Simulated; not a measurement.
Reactions of ClH7N2Si2 (`N[SiH2]N[SiH2]Cl`).

Program: an electronic-structure code. Geometries: PBE0-D4/def2-TZVP. ΔE: electronic, gas phase. CBS: MP2 limit from def2 TZ/QZ plus the TZ coupled-cluster correction, frozen cores. This one scheme is used for every species. Double bonds are as drawn, so ΔE can hold a change between cis and trans. DFT in def2-TZVPP. One conformer a species, not always the lowest.

```json
{"reaction": "`N[SiH2]N[SiH2]Cl` + H–F → `F[SiH2]Cl` + `N[SiH2]N`", "CCSD(T)/CBS(def2) (eV)": "-0.64"}
{"reaction": "`N[SiH2]N[SiH2]Cl` + `N[Si](F)(F)[SiH3]` → `N[SiH2][Si](N)(F)F` + `[SiH3]N[SiH2]Cl`", "CCSD(T)/CBS(def2) (eV)": "0.28"}
{"reaction": "`N[SiH2]N[SiH2]Cl` + `C=CCS` → `[SiH3]N[SiH2]Cl` + `N/C=C/CS`", "CCSD(T)/CBS(def2) (eV)": "?"}
{"reaction": "`N[SiH2]N[SiH2]Cl` → `N[SiH2][SiH](N)Cl`", "CCSD(T)/CBS(def2) (eV)": "0.84"}
{"reaction": "`N[SiH2]N[SiH2]Cl` + `[F][AlH][PH2]` → `P[SiH2]Cl` + `N[SiH2][NH][AlH][F]`", "CCSD(T)/CBS(def2) (eV)": "?"}
{"reaction": "`N[SiH2]N[SiH2]Cl` + `O[SiH2]O` → `O[SiH2]O[SiH2]Cl` + `N[SiH2]N`", "CCSD(T)/CBS(def2) (eV)": "-0.48"}
{"reaction": "`N[SiH2]N[SiH2]Cl` + `O[SiH](O)S[SiH3]` → `N[SiH2]S[SiH3]` + `O[SiH](O)N[SiH2]Cl`", "CCSD(T)/CBS(def2) (eV)": "?"}
{"reaction": "`N[SiH2]N[SiH2]Cl` + `N[Si](O)(O)F` → `O[Si](O)(F)N[SiH2]Cl` + `N[SiH2]N`", "CCSD(T)/CBS(def2) (eV)": "0.05"}
{"reaction": "`N[SiH2]N[SiH2]Cl` + `O[SiH](Cl)Cl` → `Cl[SiH2]O[SiH](Cl)Cl` + `N[SiH2]N`", "CCSD(T)/CBS(def2) (eV)": "-0.43"}
{"reaction": "`N[SiH2]N[SiH2]Cl` + `N=CO` → `O/C=N/[SiH2]Cl` + `N[SiH2]N`", "CCSD(T)/CBS(def2) (eV)": "0.11"}
```

Fill in the missing values. (Estimate.)

The calculation gave: `N[SiH2]N[SiH2]Cl` + `C=CCS` → `[SiH3]N[SiH2]Cl` + `N/C=C/CS`: +1.18 eV; `N[SiH2]N[SiH2]Cl` + `[F][AlH][PH2]` → `P[SiH2]Cl` + `N[SiH2][NH][AlH][F]`: -0.03 eV; `N[SiH2]N[SiH2]Cl` + `O[SiH](O)S[SiH3]` → `N[SiH2]S[SiH3]` + `O[SiH](O)N[SiH2]Cl`: -0.07 eV.

Largest T1 diagnostic: 0.014, for `N=CO`.

Wall-clock times of runs on species here (2 to 12 atoms): PBE0-D4/def2-TZVPP single point (24 runs), 0.15 to 8.5 s each on 2 to 4 threads, plus one NVIDIA H100 GPU for 4 of the runs; PBE0-D4/def2-TZVP vibrational analysis (14 runs), 1.2 s to 2.9 min each on 2 to 4 threads. They ran on various AMD EPYC, Arm Neoverse and Intel Xeon processors (where recorded). Some hosts and some GPUs were shared, so the times are rough. The program was a development build.
